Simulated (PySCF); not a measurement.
Al(H)2(F)(HNMe2) (C₂H₉AlFN), SMILES CNC.[F][AlH2] (of its parts, which are bonded in the computed structure), neutral, multiplicity 1.

The structure is a stationary point at B3LYP-D3(BJ)/def2-SVP. The structure was generated by enumeration; whether it is a known compound was not checked.

Two levels are set side by side: PBE/def2-TZVP (PySCF) and B3LYP/def2-TZVP (PySCF). Same geometry, gas phase. Differences are taken from unrounded values.

```csv
quantity,PBE
orbital gap (eV),5.63
highest occupied level (eV),-6.21
lowest empty level (eV),-0.58
dipole moment (D),5.51
mean polarisability (bohr³),62.7
```

Q: These are the PBE values. What does B3LYP give? (An estimate is asked for; the answer gives what the named calculation found.)

A: 
```csv
quantity,B3LYP,PBE minus B3LYP
orbital gap (eV),7.29,-1.66
highest occupied level (eV),-7.34,1.13
lowest empty level (eV),-0.05,-0.52
dipole moment (D),5.61,-0.09
mean polarisability (bohr³),60.2,2.5
```

PBE's occupied levels lie high since its potential decays too fast outside the molecule; exact exchange lowers them and widens the gap. Loosely held outer electrons make PBE densities more polarisable. Differences between two approximate levels are no errors against the true value.

Rough cost on one machine, each run with all the roots and properties that it gave: B3LYP against PBE within a factor of 2.
